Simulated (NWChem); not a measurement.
Species: Al₂N₂H₈; SMILES of its parts [NH2][AlH2].[NH2][AlH2]

```xyz
12

Al     0.0000    -1.4241     0.0473
Al     0.0000     1.4241     0.0473
N      1.3635     0.0000     0.0476
H      1.9759     0.0000    -0.7692
H      1.9760     0.0000     0.8644
H      0.0000    -2.1809     1.4519
H      0.0000    -2.1798    -1.3577
N     -1.3635     0.0000     0.0476
H     -1.9759     0.0000    -0.7692
H     -1.9760     0.0000     0.8644
H      0.0000     2.1809     1.4519
H      0.0000     2.1798    -1.3577
```
Atoms are numbered in this order, from 1.

All runs: NWChem. Pople sets run with spherical d functions. Geometry: optimised at PBE0/def2-SVP. Atomic charges in e: unrestrained fits to the electrostatic potential beside Mulliken populations; buried atoms are poorly determined by the fit.

For level B3LYP/def2-SVP:

| Property | Value |
|---|---|
| ESP Al1 | 0.47 |
| Mulliken Al1 | 0.54 |
| ESP Al2 | 0.47 |
| Mulliken Al2 | 0.54 |
| ESP N3 | -0.28 |
| Mulliken N3 | -0.47 |
| ESP N8 | -0.28 |
| Mulliken N8 | -0.47 |

**Question.** How do the values read with level Hartree-Fock/6-31G* instead?

**Answer.** The ESP Al1 is 0.57, the Mulliken Al1 is 0.79 and the ESP Al2 comes out as 0.57. The Mulliken Al2 is 0.79 and the ESP N3 is -0.42. The Mulliken N3 is -1.20 and the ESP N8 is -0.42. The Mulliken N8 comes out as -1.20.
